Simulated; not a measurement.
A nudged elastic band was laid between two geometries of BF₂H₆NSi (11 atoms, charge 0, multiplicity 1).

Computed with RKS PBE0-D4/def2-SVP.

| Quantity | Value |
| --- | --- |
| movable images | 7 |
| climbing image | yes |
| spring | 5.0 eV/Å² |
| optimiser | quadratic models (default) |
| start path | through a guess of the saddle point |
| force threshold | 0.05 eV/Å |
| iteration limit | 57 |
| end points | relaxed |

Image 0:

```xyz
11
Properties=species:S:1:pos:R:3
B 0.114 -0.281 0.062
H -0.051 0.813 0.585
F 1.443 -0.593 -0.215
F -0.721 -0.558 -0.993
N -0.288 -1.426 1.219
H -0.823 -2.140 0.715
Si 1.217 -2.114 1.985
H 1.881 -2.996 0.999
H 2.037 -0.982 2.473
H 0.741 -2.927 3.145
H -0.925 -1.011 1.901
```

Image 8:

```xyz
11
Properties=species:S:1:pos:R:3
B 0.225 -0.777 -0.259
H -0.866 0.804 2.008
F 0.856 0.302 0.199
F -0.542 -0.629 -1.332
N 0.376 -2.016 0.384
H -0.151 -2.789 -0.010
Si 1.342 -2.333 1.820
H 1.514 -3.813 1.902
H 2.668 -1.665 1.697
H 0.669 -1.853 3.064
H -1.465 0.554 2.405
```

(1) Which bonds break or form, and what moves?

(2) Give the energies along the band, and the barrier.

(3) What is the geometry of the highest image?

Results:

(1) Bonds broken: B1–H2, N5–H11. Bonds formed: H2–H11. BF2H6NSi becomes BF2H4NSi + H2.

(2) The forces met the threshold. The highest image is number 5 of 0 to 8, 33.4 kcal/mol above the first end and 37.8 kcal/mol above the last; the last end lies 4.5 kcal/mol below the first. The profile has 2 maxima (images 2, 5) with wells between them (image 4): this band takes more than one step, which may be the mechanism or a detour left from its start path. Neighbouring images differ by up to 1.6 eV, so the band resolves the path poorly. A vibrational analysis at the climbing image gives one clearly imaginary mode, 1406i cm⁻¹: a first-order saddle point. The orbitals stay closed-shell, which can raise the energy where a bond breaks towards radicals; this wasn't checked here.

```
image  path coordinate (Å)  energy (kcal/mol)  B1–H2 (Å)  N5–H11 (Å)  H2–H11 (Å)
    0                 0.00                0.0       1.22        1.02        2.41
    1                 1.43                1.3       1.23        1.02        2.55
    2                 2.86                1.6       1.23        1.02        2.70
    3                 4.30                1.2       1.23        1.02        2.57
    4                 5.73                0.0       1.22        1.02        2.42
    5                 7.16               33.4       1.42        1.34        1.04
    6                 8.40               -2.8       2.52        2.46        0.76
    7                 9.64               -4.4       2.96        3.22        0.76
    8                10.88               -4.5       2.97        3.75        0.76
```

(3) 
```xyz
11
Properties=species:S:1:pos:R:3:forces:R:3
B -0.026 -0.259 0.291 0.02 0.01 0.00
H -1.212 0.089 0.992 -0.01 0.00 0.00
F 0.950 0.533 0.788 0.00 0.00 -0.01
F -0.317 -0.160 -1.021 0.00 -0.01 0.00
N 0.049 -1.721 0.832 0.00 0.00 0.01
H -0.301 -2.404 0.162 0.00 0.00 -0.01
Si 1.351 -2.235 1.923 0.00 0.00 0.00
H 1.052 -3.639 2.330 0.00 0.00 0.00
H 2.686 -2.190 1.262 0.00 0.00 0.00
H 1.330 -1.338 3.108 0.00 0.00 0.00
H -0.938 -0.890 1.211 0.00 -0.01 0.00
```

Run time: 6.7 min on 2 threads of Arm Neoverse V2 (shared host), peak memory 0.2 GiB.
